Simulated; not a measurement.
The gradient vanishes at this geometry of [AlH3]+ (point group C2v).

```xyz
4

Al    -0.1594     0.2147     0.0000
H      1.3413    -0.5244     0.0000
H     -0.9434     1.5448     0.0000
H     -0.2384    -1.4564     0.0000
```
Charge +1, spin multiplicity 2.

Task: A frequency calculation with B3LYP (VWN5)-D3(BJ)/def2-TZVP, unrestricted follows. What does it show?

Result: Minimum. Harmonic wavenumbers (cm⁻¹): 391, 497, 678, 1249, 1621, 2092. The finite-difference Hessian keeps the D3 coordination weights fixed. At this point <S²> = 0.76.
